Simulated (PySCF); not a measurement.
Ligand exchange on a metal centre used in film growth or etching (Zr Cl-OCH3). Isolated molecules, 0 K electronic values unless said otherwise. One relaxed conformer stands for each flexible species; it need not be the lowest.

Computed with PySCF with PBE-D3(BJ)/def2-TZVP // r2SCAN-D4/def2-SVP. All candidates: neutral, multiplicity 1. 

| Quantity | Value |
|---|---|
| HOMO–LUMO gap | 5.15 eV |
| HOMO | -7.10 eV |
| LUMO | -1.95 eV |

Q: Say which member has these values.
(A) [Zr(Cl)2(OCH3)2]
(B) [Zr(Cl)3(OCH3)]
(C) [Zr(OCH3)4]
(D) [Zr(Cl)4]

A: A, [Zr(Cl)2(OCH3)2]. The others give [Zr(Cl)4]: 4.82 eV, -8.34 eV, -3.52 eV; [Zr(Cl)3(OCH3)]: 5.02 eV, -7.71 eV, -2.69 eV; [Zr(OCH3)4]: 5.47 eV, -6.01 eV, -0.53 eV
